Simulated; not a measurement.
Calculated with an electronic-structure code (gas phase, PBE0-D4/def2-TZVP geometries, no zero-point term in ΔE). CBS: MP2 limit from def2 TZ/QZ plus the TZ coupled-cluster correction, frozen cores. This one scheme is used for every species. Each species was taken in one conformer, which may not be the lowest.

Consider the adduct formation: `CBC` + `N[SiH3]` → `C[BH-](C)[NH2+][SiH3]`.

`CBC`:

Cartesian coordinates in Å:
```
C -0.750 0.994 0.599
B 0.443 0.023 0.359
C 0.492 -1.007 -0.809
H -0.415 1.973 0.220
H -0.975 1.160 1.655
H -1.667 0.743 0.059
H 1.378 0.069 1.117
H 1.489 -1.145 -1.234
H -0.232 -0.833 -1.609
H 0.237 -1.978 -0.355
```

`N[SiH3]`:

Cartesian coordinates in Å:
```
N -0.433 0.332 0.916
Si 0.168 -0.253 -0.585
H -0.622 1.316 1.028
H -0.093 -0.064 1.778
H -0.690 0.296 -1.666
H 1.580 0.111 -0.910
H 0.089 -1.737 -0.561
```

`C[BH-](C)[NH2+][SiH3]`:

Z-matrix (Å, degrees):
```
C
B 1 1.607
H 1 1.099 2 112.3
H 1 1.097 2 114.0 3 122.4
H 1 1.094 2 110.3 3 -118.4
C 2 1.606 1 116.2 3 53.1
N 2 1.681 1 106.2 3 -66.1
H 2 1.235 1 112.0 3 -176.3
H 6 1.094 2 110.5 1 64.6
H 6 1.098 2 113.6 1 -176.3
H 6 1.099 2 112.5 1 -54.1
Si 7 1.792 2 103.7 1 -100.0
H 7 1.016 2 109.4 1 140.1
H 7 1.016 2 110.0 1 22.6
H 12 1.474 7 108.7 2 52.9
H 12 1.492 7 107.4 2 170.9
H 12 1.476 7 107.5 2 -71.9
```

| level | ΔE (kJ/mol) |
| --- | --- |
| HF/def2-QZVPP | -7.8 |
| CCSD/CBS(def2) | -65.2 |

What does CCSD(T)/CBS give? (Best estimate.)

The calculation gave: -74.1 kJ/mol. The listed levels differ from it by 66.3, 8.9 kJ/mol.

Largest T1 diagnostic among the species: 0.010.

At CCSD(T), def2-SVP lies −17.8 kJ/mol from the extrapolated value and def2-TZVPP −3.1 kJ/mol. From BLYP to BHLYP (50 % exact exchange), in def2-TZVPP and without D4, ΔE moves by −12.2 kJ/mol.

CCSD(T)/CBS has its own doubt, a few kJ/mol and more with outer-core shells, so smaller differences from it don't rank the levels.

Wall-clock times of runs on species here (7 to 17 atoms): CCSD(T)/def2-SVP single point (3 runs), 0.3 to 12 s each on 2 to 4 threads; PBE0-D4/def2-TZVPP single point (3 runs), 0.6 to 4.3 s each on 2 to 4 threads; PBE0-D4/def2-TZVP relaxation (3 runs), 4 to 42 s each on 2 to 4 threads; CCSD(T)/def2-TZVPP single point (3 runs), 3.6 s to 22 min each on 2 to 4 threads; CCSD(T)/def2-QZVPP single point, 49 s on 4 threads; PBE0-D4/def2-TZVP vibrational analysis (2 runs), 15 to 88 s each on 2 to 4 threads. The processor was Arm Neoverse V2 (where recorded). Some hosts were shared, and the program was a development build.
